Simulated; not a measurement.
CH₃FSeSi, SMILES `FC1[SiH2][Se]1` at its PBE0-D4/def2-TZVP geometry, where that method's forces vanish. Charge 0, multiplicity 1.

```xyz
7

F     0.4567    1.8421   -0.5336
C     0.2576    0.5083   -0.7147
Si   -0.4225   -0.5207    0.6732
Se    1.7067   -0.6702    0.0277
H     0.0800    0.2910   -1.7640
H    -0.7306    0.1874    1.9332
H    -1.3478   -1.6380    0.3782
```

(1) What forces (eV/Å) does ωB97M-V/def2-TZVPP give on these atoms? (An estimate is asked.)

## Answers

(1) The program gave:
```
F1   0.061  0.285  0.073
C2  -0.085 -0.406 -0.117
Si3 -0.116  0.002  0.057
Se4 -0.044  0.041  0.004
H5   0.010  0.021  0.112
H6   0.046 -0.091 -0.167
H7   0.127  0.148  0.037
```

Wall time of a run on this molecule: PBE0-D4/def2-TZVP vibrational analysis, 1.7 min. It ran on 2 threads of AMD EPYC 7B13. Shared host; development build.
